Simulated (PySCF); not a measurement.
Zn(SeH)(SiH3) (H₄SeSiZn), SMILES [Zn]([SeH])[SiH3]. Atoms are numbered in the order given.

```xyz
7

Zn    -0.1680    -0.2994     0.3359
Se     0.5753     1.1609    -1.3148
H      1.9538     1.0533    -0.7906
Si    -0.9384    -1.7948     2.0155
H     -1.8523    -2.8317     1.4443
H     -1.6877    -1.0753     3.0912
H      0.2046    -2.5096     2.6635
```

Coordinates come from a B3LYP-D3(BJ)/def2-SVP optimisation. One conformer was computed; it need not be the lowest.

These are CAM-B3LYP/def2-TZVPD in PySCF values and carry that method's errors.

ESP charges are fitted to the potential on shells at 1.4 to 2.0 van der Waals radii. Atomic charges (e):

```tsv
atom	ESP fit	IAO	meta-Löwdin
Zn1	0.46	1.07	0.97
Se2	-0.38	-0.70	-0.65
H3	0.09	0.05	0.06
Si4	-0.15	-0.10	-0.14
H5	0.00	-0.11	-0.08
H6	-0.01	-0.11	-0.08
H7	-0.02	-0.11	-0.08
```
